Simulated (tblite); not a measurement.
Compound: C₆H₁₁N (charge +1 and doublet state).
Geometry (GFN2-xTB, Å), atoms numbered from 1 in this order:
```xyz
18
C6H11N angstrom
C     -1.249    1.169    0.422
C     -1.108   -0.113   -0.282
C     -2.344   -0.909   -0.510
C      0.108   -0.576   -0.659
C      1.331    0.107   -0.314
C      2.597   -0.443   -0.890
N      1.316    1.113    0.456
H     -1.967    1.142    1.239
H     -0.206    1.415    0.816
H     -1.487    1.989   -0.257
H     -2.808   -1.158    0.444
H     -2.137   -1.826   -1.051
H     -3.067   -0.312   -1.066
H      0.202   -1.495   -1.214
H      2.515   -0.477   -1.976
H      3.463    0.151   -0.609
H      2.728   -1.464   -0.531
H      2.104    1.693    0.704
```

Level: GFN2-xTB in tblite, geometry and Hessian alike; calculated harmonic values, unscaled, isolated species. The method is semi-empirical: single wavenumbers can be off by several per cent or more. One conformer, not necessarily the lowest. Open shells enter through the occupations alone, without spin polarisation, and single modes of such species can be off by tens of per cent.

Harmonic wavenumbers (cm⁻¹): 84.3, 92.8, 116.9, 152.5, 223.7, 280.4, 377.4, 389.6, 437.8, 456.3, 545.8, 575.8, 628.2, 825.2, 872.2, 915.6, 928.3, 947.1, 969.0, 975.8, 993.4, 1014.3, 1034.1, 1149.1, 1245.8, 1249.1, 1307.7, 1335.4, 1348.4, 1359.6, 1378.4, 1419.6, 1424.4, 1428.8, 1438.6, 1529.7, 1631.1, 2323.9, 2999.2, 3004.7, 3012.2, 3022.0, 3025.3, 3036.8, 3061.6, 3071.9, 3115.7, 3422.8.

A = 5164, B = 1735, C = 1336 MHz; mass 97.089 u (most abundant isotopes); point group C1, symmetry number 1; spin multiplicity 2.

Problem. Zero-point energy?

Solution. ½Σν̃ = 33089 cm⁻¹ = 395.84 kJ/mol.

Problem. Give the ideal-gas entropy at 350 K and 1 bar in the rigid-rotor, harmonic-oscillator model (classical rotation).

Solution. Translation 169.25, rotation 117.84, vibration 116.58, spin (R ln 2) 5.76: S = 409.4 J/(mol K).

Problem. And Cp and H(350 K) − H(0)?

Solution. Cp = 163.81 J/(mol K), of which vibrations give 130.56 (their classical limit is 48 R = 399.1); H(350 K) − H(0) = 33.94 kJ/mol without the zero-point energy, 22.30 from vibrations.

Problem. Blend soft modes into free rotors: weight 1/[1 + (100 cm⁻¹/ν̃)⁴] for the oscillator and the rest for a rotor with moment μB/(μ + B), μ = h/(8π²ν), B = 10⁻⁴⁴ kg m². What vibrational entropy results?

Solution. 110.98 J/(mol K) in place of 116.58, which changes −T·S at 350 K by +1.96 kJ/mol.

Problem. Which modes carry the vibrational entropy at 350 K?

Solution. 84.3 cm⁻¹: 17.17; 92.8 cm⁻¹: 16.38; 116.9 cm⁻¹: 14.49; 152.5 cm⁻¹: 12.33; 223.7 cm⁻¹: 9.30; 280.4 cm⁻¹: 7.58 J/(mol K); the other 42 give 39.34 together.

Problem. What must be added to the electronic energy to get the Gibbs energy at 350 K and 1 bar?

Solution. ZPE + [H(350 K) − H(0)] − T·S = 395.84 + 33.94 − 143.30 = 286.48 kJ/mol.

Problem. How do the functions run with temperature in this model?

Solution. 
| T (K) | S (J/(mol K)) | Cp (J/(mol K)) | H − H(0) (kJ/mol) | G − H(0) (kJ/mol) | ln q(vib) |
| --- | --- | --- | --- | --- | --- |
| 100 | 276.0 | 69.9 | 4.93 | -22.67 | 1.05 |
| 200 | 335.6 | 106.1 | 13.73 | -53.38 | 3.12 |
| 300 | 385.7 | 144.4 | 26.23 | -89.49 | 5.27 |
| 500 | 477.0 | 215.9 | 62.56 | -175.91 | 9.67 |
| 800 | 595.3 | 287.0 | 138.93 | -337.30 | 16.18 |
| 1000 | 662.9 | 318.4 | 199.63 | -463.26 | 20.29 |

q(vib) and H(0) count from the zero-point level.

Hindered rotation and anharmonicity are outside this model. Other conformers, if any are populated, would add a mixing term that is left out. The structure is chiral; the term R ln 2 for an equal mix with its mirror image is left out.

Time and hardware: the GFN2-xTB harmonic vibrations run behind this (18 atoms in its input) took 0.43 s (wall time) on one thread of Arm Neoverse V2. The host was shared with other jobs, which can slow a run.
